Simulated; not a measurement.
A set of 12 reactions (ligand exchange), with CCSD(T)/CBS values in kJ/mol:

```json
{"reaction": "`CO[CH2][AlH][GaH2]` + CH₃SH → `C[S][GaH2]` + `CO[CH2][AlH2]`", "ΔE": "-53.0"}
{"reaction": "`[CH3][In]([F])[SiH3]` + H–F → `[CH3][In]([F])[F]` + SiH₄", "ΔE": "-27.4"}
{"reaction": "`CN[CH2][SnH3]` + `C#CN` → `C#C[NH][SnH3]` + `CNC`", "ΔE": "-32.7"}
{"reaction": "`C=[C](F)[InH][CH3]` + CH₃NH₂ → `C[NH][InH][CH3]` + `C=CF`", "ΔE": "-35.5"}
{"reaction": "`[NH2][Ga]([F])[Cl]` + CH₃OH → `C[O][Ga]([NH2])[Cl]` + H–F", "ΔE": "22.0"}
{"reaction": "`[CH3][Al]([OH])[F]` + CH₃OH → `C[O][Al]([CH3])[F]` + H₂O", "ΔE": "1.6"}
{"reaction": "`O=C1OC1[SiH3]` + `C=CN[SiH2]Cl` → `C=CN([SiH3])[SiH2]Cl` + `O=C1CO1`", "ΔE": "-43.4"}
{"reaction": "`N[SiH2]O[SiH3]` + `N[Si](O)(Cl)Cl` → `N[SiH2]O[Si](N)(Cl)Cl` + `O[SiH3]`", "ΔE": "-5.2"}
{"reaction": "`C=C(S)[SiH2][SiH3]` + `C[O][GeH]([OH])[Cl]` → `C[O][GeH]([Cl])[O][SiH3]` + `C=C([SiH3])S`", "ΔE": "-98.8"}
{"reaction": "`CO[SiH](C)O` + CH₃NH₂ → `CN[SiH](C)O` + CH₃OH", "ΔE": "45.6"}
{"reaction": "`[CH3][AlH][I]` + H₂S → `[CH3][AlH][SH]` + HI", "ΔE": "41.9"}
{"reaction": "`C[N](C)[Hf]1234([OH])([Cl])[C@@H]5[C@H]1[C@H]2[C@@]3(C)[C@@H]54` + `CNC` → `C[N](C)[Hf]1234([OH])([N](C)C)[C@@H]5[C@H]1[C@H]2[C@@]3(C)[C@@H]54` + HCl", "ΔE": "118.7"}
```

Gas-phase electronic energies from the program, PBE0-D4/def2-TZVP geometries. CBS: MP2 limit from def2 TZ/QZ plus the TZ coupled-cluster correction, frozen cores. This one scheme is used for every species. Functionals use def2-TZVPP. B3LYP here is the variant with VWN-RPA as its local correlation; programs differ in this. Elements past krypton have def2 core potentials. For Ga, Ge, Hf, I, In, Sn outer-core shells are correlated without core-valence functions, which leaves a few kJ/mol of doubt a bond. Scalar relativity is left out up to krypton. One conformer a species, not always the lowest. Close contacts that the SMILES don't draw, and that count in the energies: Ga···O 2.22 Å in `CO[CH2][AlH][GaH2]`; H···Hf 2.65 Å in `C[N](C)[Hf]1234([OH])([Cl])[C@@H]5[C@H]1[C@H]2[C@@]3(C)[C@@H]54`; H···Hf 2.71 Å in `C[N](C)[Hf]1234([OH])([N](C)C)[C@@H]5[C@H]1[C@H]2[C@@]3(C)[C@@H]54`.

Problem. Give the mean, mean absolute and largest difference (level minus CCSD(T)/CBS, kJ/mol) for: PBE0-D4, B3LYP-D4, ωB97X-V, ωB97M-V, B2PLYP, PBE, PBE0, B3LYP, MP2/def2-TZVPP, SCS-MP2/def2-TZVPP, HF/def2-QZVPP, MP2/def2-QZVPP, SCS-MP2/def2-QZVPP, CCSD/CBS(def2). (An estimate is asked.)

Solution. The program gave:
| level | mean | mean absolute | largest |
| --- | --- | --- | --- |
| PBE0-D4 | 4.4 | 5.6 | 19.4 |
| B3LYP-D4 | -0.1 | 2.9 | 6.9 |
| ωB97X-V | 1.2 | 3.8 | 10.8 |
| ωB97M-V | 1.3 | 3.1 | 9.7 |
| B2PLYP | 0.9 | 5.2 | 10.1 |
| PBE | 6.3 | 7.8 | 29.2 |
| PBE0 | 6.4 | 7.1 | 20.3 |
| B3LYP | 3.1 | 7.7 | 16.7 |
| MP2/def2-TZVPP | -1.2 | 2.0 | -6.1 |
| SCS-MP2/def2-TZVPP | -1.6 | 3.2 | -11.4 |
| HF/def2-QZVPP | 0.7 | 15.6 | 37.0 |
| MP2/def2-QZVPP | -1.6 | 2.3 | -6.8 |
| SCS-MP2/def2-QZVPP | -1.9 | 3.8 | -11.9 |
| CCSD/CBS(def2) | 0.5 | 1.6 | 5.4 |

The largest T1 diagnostic in the set is 0.017, for `O=C1CO1` (customary mark 0.02).

CCSD(T)/CBS is a level of theory with its own doubt, and the functionals carry their triple-zeta basis error, so these figures describe this set and don't rank the functionals.

Wall times of runs on species here (2 to 34 atoms): PBE0-D4/def2-TZVPP single point (43 runs), 0.15 to 13 s each on 2 to 11 threads, plus one NVIDIA H100 GPU for 7 of the runs; wB97X-V/def2-TZVPP single point (43 runs), 0.4 to 16 s each on 2 to 11 threads, plus one NVIDIA H100 GPU for 7 of the runs; wB97M-V/def2-TZVPP single point (43 runs), 0.55 to 22 s each on 2 to 11 threads, plus one NVIDIA H100 GPU for 7 of the runs; MP2/def2-QZVPP single point (31 runs), 4.1 to 72 s each on 2 to 11 threads, plus one NVIDIA H100 GPU for 8 of the runs; CCSD(T)/def2-TZVPP single point (43 runs), 0.25 s to 21 min each on 2 to 11 threads, plus one NVIDIA H100 GPU for 10 of the runs; PBE0-D4/def2-TZVP vibrational analysis (32 runs), 0.8 s to 3.7 min each on 2 to 4 threads, plus one NVIDIA H100 GPU for one of the runs. They ran on various AMD EPYC, Arm Neoverse and Intel Xeon processors (where recorded). Some hosts and some GPUs were shared, so the times are rough. The program was a development build.
